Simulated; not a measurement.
Species: Pa1.8+. Configuration: [Rn] 5f2 7s1.2 (fractional occupations, a model configuration). Calculated with a radial shooting solver on a logarithmic mesh with Libxc functionals: Dirac Kohn-Sham, LDA (Slater exchange, Perdew-Wang correlation), spin-unpolarised, spherical densities, finite nucleus; open shells fill j = l - 1/2 first; Fermi nuclear charge, rms radius 5.6995 fm.

Normalised radial functions P(r) = r R(r) (large component), r in bohr:

```
   r/bohr * 5d5/2 (the largest magnitude, 1.2, reaches the edge; | marks zero)
0.0007543                             *
 0.001039                             *
 0.001419                             *
 0.001939                             *
  0.00267                             *
 0.003647                             *
 0.004983                             *
 0.006862                             *
 0.009375                             *
  0.01281                             *
  0.01764                             |*
   0.0241                             | *
  0.03292                             |  *
  0.04533                             |     *
  0.06193                             |        *
  0.08461                             |          *
   0.1165                             |       *
   0.1592                             *
   0.2175                  *          |
   0.2995              *              |
   0.4091                         *   |
   0.5589                             |              *
   0.7697                             |                          *
    1.052                             |                      *
    1.437                             |           *
    1.978                             |   *
    2.703                             |*
    3.692                             *
    5.085                             *
    6.947                             *
     9.49                             *
```

5d5/2: eigenvalue -102.44 eV, 2 radial nodes at r = 0.161, 0.441 bohr, <r> = 0.921 bohr, 90 % of the charge inside 1.34 bohr.

The run behind this took 0.22 s (wall time) on one thread (processor not recorded).
